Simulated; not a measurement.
Two members of one family (Series SiMeX3), computed with an electronic-structure code in the gas phase. The two geometries come from different levels. Binding counts from free atoms in the multiplicity of their measured ground term, without zero-point energy. The structures are stationary points that may keep the symmetry of their start.

First: SiMe(NMe2)3 (singlet, charge 0, r2SCAN-D4/def2-SVP geometry).

```xyz
32

Si    0.4419   -0.2530   -0.0772
C     2.0557   -1.1753   -0.3602
H     2.9098   -0.4801   -0.4162
H     2.0314   -1.7487   -1.3011
H     2.2601   -1.8873    0.4572
N     0.6451    0.8945    1.2178
C     0.0361    2.2030    1.2263
C     1.2484    0.5244    2.4767
H    -0.7807    2.2888    1.9756
H    -0.3893    2.4316    0.2380
H     0.7758    2.9942    1.4680
H     1.7182   -0.4688    2.4098
H     2.0347    1.2455    2.7804
H     0.5097    0.4841    3.3062
N    -0.8095   -1.3885    0.3460
C    -1.8488   -1.1041    1.3077
C    -1.0307   -2.6004   -0.4071
H    -2.8455   -0.9697    0.8328
H    -1.6136   -0.1817    1.8602
H    -1.9536   -1.9246    2.0473
H    -0.1993   -2.7855   -1.1049
H    -1.1106   -3.4850    0.2572
H    -1.9649   -2.5637   -1.0093
N    -0.0079    0.5926   -1.5331
C     0.9298    1.4178   -2.2583
C    -1.3710    0.7230   -1.9897
H     0.9286    1.1828   -3.3419
H     1.9559    1.2639   -1.8869
H     0.7046    2.5028   -2.1625
H    -2.0311    0.0573   -1.4128
H    -1.7604    1.7595   -1.8853
H    -1.4692    0.4507   -3.0609
```

| level | HOMO (eV) | LUMO (eV) | gap (eV) | binding per atom (eV) |
| --- | --- | --- | --- | --- |
| PBE-D4/def2-TZVP | -4.61 | 0.03 | 4.64 | 4.06 |
| BLYP-D4/def2-TZVP | -4.51 | 0.06 | 4.57 | 3.98 |
| r2SCAN-D4/def2-TZVP | -4.83 | 0.63 | 5.46 | 3.98 |
| PBE0-D4/def2-SVP | -5.77 | 1.38 | 7.15 | 4.03 |
| PBE0-D4/def2-TZVP | -5.89 | 0.83 | 6.72 | 4.00 |

Second: SiMe(OiPr)3 (singlet, charge 0, PBE-D4/def2-SVP geometry).

```csv
atom,x (Å),y (Å),z (Å)
Si1,0.3749,0.2652,-0.2023
C2,1.7761,1.2214,-1.0001
H3,2.7565,0.7501,-0.7848
H4,1.8100,2.2637,-0.6242
H5,1.6519,1.2628,-2.1024
O6,-1.1108,0.9111,-0.6150
C7,-1.6775,0.8937,-1.9335
C8,-2.4602,2.1891,-2.1212
C9,-2.5362,-0.3576,-2.1025
H10,-0.8566,0.8645,-2.6930
H11,-3.2749,2.2523,-1.3716
H12,-2.9110,2.2399,-3.1330
H13,-1.7987,3.0677,-1.9865
H14,-1.9217,-1.2642,-1.9390
H15,-3.3591,-0.3560,-1.3573
H16,-2.9811,-0.4035,-3.1172
O17,0.4980,0.2889,1.4634
C18,0.3904,1.4535,2.2944
C19,1.2853,1.2387,3.5121
C20,-1.0746,1.6924,2.6609
H21,0.7659,2.3479,1.7351
H22,0.9430,0.3493,4.0799
H23,1.2575,2.1181,4.1870
H24,2.3346,1.0662,3.1997
H25,-1.6818,1.8215,1.7440
H26,-1.4710,0.8200,3.2196
H27,-1.1840,2.5964,3.2941
O28,0.3753,-1.3323,-0.6915
C29,1.4165,-2.2889,-0.4489
C30,1.4276,-3.2676,-1.6194
C31,1.1876,-2.9689,0.9009
H32,2.4049,-1.7638,-0.4192
H33,0.4541,-3.7970,-1.6804
H34,2.2306,-4.0222,-1.4986
H35,1.5887,-2.7318,-2.5757
H36,1.1661,-2.2149,1.7125
H37,0.2139,-3.5006,0.8966
H38,1.9896,-3.7050,1.1171
```

Estimate the same table for the second.


```tsv
level	HOMO (eV)	LUMO (eV)	gap (eV)	binding per atom (eV)
PBE-D4/def2-TZVP	-6.37	-0.08	6.29	4.28
BLYP-D4/def2-TZVP	-6.28	-0.04	6.24	4.19
r2SCAN-D4/def2-TZVP	-6.67	0.53	7.21	4.21
PBE0-D4/def2-SVP	-7.75	1.23	8.98	4.25
PBE0-D4/def2-TZVP	-7.83	0.72	8.55	4.22
```

Wall time of the runs: PBE-D4/def2-TZVP single point (5 runs, 32 to 38 atoms), 6 to 15 s each on 2 to 4 threads, plus one NVIDIA H100 GPU for 4 of the runs; r2SCAN-D4/def2-TZVP single point (3 runs, 32 to 38 atoms), 7.5 to 22 s each on 2 to 4 threads, plus one NVIDIA H100 GPU for 2 of the runs; BLYP-D4/def2-TZVP single point (2 runs, 32 to 38 atoms), 7 to 12 s each on 2 to 4 threads, plus one NVIDIA H100 GPU for one of the runs; PBE0-D4/def2-TZVP single point (5 runs, 32 to 38 atoms), 6 to 26 s each on 2 to 4 threads, plus one NVIDIA H100 GPU for 4 of the runs; PBE0-D4/def2-SVP single point (4 runs, 32 to 38 atoms), 10 to 66 s each on 2 to 4 threads, plus one NVIDIA H100 GPU for one of the runs; PBE-D4/def2-SVP relaxation (38 atoms), 65 s on one NVIDIA H100 GPU, with 2 threads; r2SCAN-D4/def2-SVP relaxation (32 atoms), 88 s on 4 threads. They ran on 2 to 4 threads of AMD EPYC 7R13 or Arm Neoverse V2, plus one NVIDIA H100 GPU for 13 of the runs. This isn't a like-for-like benchmark. The hosts and some GPUs were shared, and the program was a development build.
